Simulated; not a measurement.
# Energy profile

The step: CH₇AlN₂ ([CH3][NH][AlH][NH2]) → CH₄AlN ([CH3][N][AlH]) + NH₃ (still joined by a long Al–N bond); bonds formed: N2–H5; bonds broken: N3–H5; bonds weakened to dative contacts: Al1–N2 (atoms numbered as in the saddle structure below).

Al1  (-0.061, -0.837, 1.070)
N2  (1.616, -1.066, 0.103)
N3  (-0.407, 0.338, -0.111)
C4  (-1.310, 1.309, -0.626)
H5  (0.976, -0.239, -0.434)
H6  (-0.396, -1.686, 2.357)
H7  (2.494, -0.731, 0.476)
H8  (1.794, -1.884, -0.466)
H9  (-1.602, 1.083, -1.663)
H10  (-2.245, 1.402, -0.055)
H11  (-0.859, 2.312, -0.650)
(Å)

Electronic energies by CCSD(T) at an estimated basis limit (MP2 extrapolated from triple and quadruple zeta, plus CCSD(T) − MP2 in triple zeta), on PBE0-D4/def2-TZVP structures; CH7AlN2, singlet; no counterpoise correction. Program: an electronic-structure code. Basis: def2-TZVPP and def2-QZVPP. Cores are frozen in the correlated methods. Extrapolation: Hartree–Fock as exp(−7.88 √X), correlation as X^−2.97.

(1) Give the profile in kcal/mol, counted from the start structure. (An estimate is asked for; the value comes from the calculation.)

No T1 diagnostic of these runs exceeds 0.022.

Results:

(1) By the calculation:
```
                                                                                                              point  kcal/mol
                                                                                                    start structure      0.00
                                                                                                             saddle     57.36
                                                                                                      end structure     53.49
separated: CH4AlN (linked as [CH3][N][AlH]; Al1, N3, C4, H6, H9, H10, H11; singlet) + NH3 (N2, H5, H7, H8; singlet)     80.04
```

For scale, one of the runs: CCSD(T)/def2-TZVPP, 233 basis functions, launched by `dft run in.yaml --threads 4 --pin off --events-out ev --progress --plain --max-ram 9574MiB`. Time: 63 s of wall clock on 4 CPU threads of an Arm Neoverse V1; the host was shared. Peak host memory: 4.1 GiB.
